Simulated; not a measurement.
C2H6AsB (`BC(=C)[AsH2]`). Charge 0, multiplicity 1. Correlated methods include outer-core shells of As, which these sets cover unevenly. Scalar relativity is left out up to krypton.

```xyz
10

B    -0.6611    1.2200    0.0278
C     0.1200   -0.0898   -0.1830
C     0.6888   -0.3210   -1.3749
As    0.3505   -1.4717    1.1945
H    -0.7397    1.9902   -0.8885
H    -1.1854    1.4891    1.0683
H     0.5973    0.4047   -2.1800
H     1.2581   -1.2214   -1.5987
H     0.6857   -0.4992    2.3191
H    -1.1142   -1.5007    1.6154
```

Problem. Give the diagnostics of a CCSD(T)/def2-TZVPP run (frozen core, the Gaussian-basis code of the program). (Estimate.)

Solution. Computed: T1 = 0.0116, largest single amplitude 0.017, largest double 0.058, (T) share of the correlation energy 4.1 %, 9 CCSD cycles. The RHF solution is stable towards an unrestricted one. T1 lies under the customary mark of 0.02 for closed shells.
